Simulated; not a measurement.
`C[Si](C)(C)C#Cc1ccc(-c2ccc(-c3ccc(-c4ccc(C#C[Si](C)(C)C)o4)o3)o2)o1`. The state is a triplet with charge 0. Geometry PBE-D4/def2-SVP, that of the neutral singlet; atoms count from 1.

Cartesian coordinates in Å:
```
C 8.665 -6.425 -4.471
Si 7.202 -6.915 -3.378
C 5.995 -8.015 -4.329
C 7.807 -7.795 -1.818
C 6.311 -5.372 -2.882
C 5.717 -4.338 -2.549
C 5.064 -3.149 -2.176
C 5.473 -1.818 -2.164
C 4.379 -1.053 -1.684
C 3.356 -1.961 -1.426
C 2.021 -1.803 -0.932
C 0.995 -2.704 -0.673
C -0.100 -1.938 -0.192
C 0.320 -0.612 -0.185
C -0.320 0.612 0.188
C 0.100 1.937 0.196
C -0.995 2.703 0.676
C -2.022 1.802 0.933
C -3.357 1.961 1.426
C -4.381 1.053 1.681
C -5.475 1.818 2.161
C -5.066 3.149 2.175
C -5.718 4.337 2.548
C -6.312 5.371 2.881
Si -7.201 6.915 3.378
C -8.886 6.423 4.079
C -7.410 8.009 1.850
C -6.168 7.805 4.688
O -3.763 3.229 1.722
O -1.612 0.529 0.637
O 1.611 -0.529 -0.635
O 3.762 -3.229 -1.721
H 8.322 -5.890 -5.380
H 9.226 -7.327 -4.793
H 9.366 -5.761 -3.925
H 5.116 -8.271 -3.704
H 6.488 -8.961 -4.634
H 5.628 -7.505 -5.243
H 6.958 -8.051 -1.153
H 8.509 -7.154 -1.247
H 8.334 -8.737 -2.081
H 6.460 -1.460 -2.473
H 4.325 0.030 -1.537
H 1.048 -3.788 -0.819
H -1.087 -2.295 0.118
H 1.088 2.295 -0.113
H -1.048 3.787 0.823
H -4.327 -0.030 1.534
H -6.463 1.460 2.469
H -8.773 5.765 4.964
H -9.489 5.881 3.322
H -9.454 7.324 4.389
H -8.009 7.495 1.072
H -7.924 8.956 2.116
H -6.425 8.266 1.410
H -6.033 7.170 5.587
H -5.163 8.058 4.294
H -6.663 8.748 5.000
```

Single mean-field runs in def2-TZVP are fitted with def2-universal-jkfit. At PBE0-D4/def2-TZVP a singlet of charge 0 lies 1.90 eV below the triplet at the same geometry.

**Question.** Estimate the Mulliken populations of the heavy atoms from the PBE0/def2-TZVP orbitals of the program.

**Answer.** 
| atom | charge (e) | spin (α − β) |
| --- | --- | --- |
| C1 | -0.48 | 0.00 |
| Si2 | 0.34 | 0.00 |
| C3 | -0.48 | 0.00 |
| C4 | -0.48 | 0.00 |
| C5 | 0.06 | 0.17 |
| C6 | -0.04 | -0.11 |
| C7 | -0.03 | 0.22 |
| C8 | -0.18 | -0.10 |
| C9 | -0.25 | 0.20 |
| C10 | 0.20 | -0.07 |
| C11 | 0.23 | 0.30 |
| C12 | -0.22 | -0.03 |
| C13 | -0.23 | 0.20 |
| C14 | 0.21 | 0.15 |
| C15 | 0.21 | 0.14 |
| C16 | -0.23 | 0.20 |
| C17 | -0.22 | -0.03 |
| C18 | 0.23 | 0.30 |
| C19 | 0.20 | -0.07 |
| C20 | -0.25 | 0.20 |
| C21 | -0.18 | -0.10 |
| C22 | -0.03 | 0.22 |
| C23 | -0.04 | -0.11 |
| C24 | 0.06 | 0.17 |
| Si25 | 0.34 | 0.00 |
| C26 | -0.48 | 0.00 |
| C27 | -0.48 | 0.00 |
| C28 | -0.48 | 0.00 |
| O29 | -0.21 | 0.03 |
| O30 | -0.24 | 0.05 |
| O31 | -0.24 | 0.05 |
| O32 | -0.21 | 0.03 |
Mulliken values depend strongly on the basis.

**Question.** Where does the spin sit?

**Answer.** Summed by element: C 1.88, Si 0.00, O 0.15, H -0.03, of 2 unpaired in all. Largest on single atoms: C11 0.30, C18 0.30, C7 0.22.

**Question.** And the Mayer bond orders between heavy atoms (over 0.3)?

**Answer.** C1–Si2 1.00 (1.89 Å); Si2–C3 1.00 (1.89 Å); Si2–C4 1.00 (1.89 Å); Si2–C5 0.97 (1.85 Å); C5–C6 2.54 (1.24 Å); C6–C7 1.33 (1.41 Å); C7–C8 1.45 (1.39 Å); C7–O32 1.05 (1.38 Å); C8–C9 1.34 (1.42 Å); C9–C10 1.37 (1.39 Å); C10–C11 1.19 (1.43 Å); C10–O32 1.13 (1.36 Å); C11–C12 1.29 (1.39 Å); C11–O31 1.08 (1.37 Å); C12–C13 1.43 (1.42 Å); C13–C14 1.24 (1.39 Å); C14–C15 1.31 (1.43 Å); C14–O31 1.06 (1.37 Å); C15–C16 1.24 (1.39 Å); C15–O30 1.06 (1.37 Å); C16–C17 1.43 (1.42 Å); C17–C18 1.30 (1.39 Å); C18–C19 1.19 (1.43 Å); C18–O30 1.08 (1.37 Å); C19–C20 1.37 (1.39 Å); C19–O29 1.13 (1.36 Å); C20–C21 1.34 (1.42 Å); C21–C22 1.45 (1.39 Å); C22–C23 1.33 (1.41 Å); C22–O29 1.05 (1.38 Å); C23–C24 2.54 (1.24 Å); C24–Si25 0.97 (1.85 Å); Si25–C26 1.00 (1.89 Å); Si25–C27 1.00 (1.89 Å); Si25–C28 1.00 (1.89 Å).
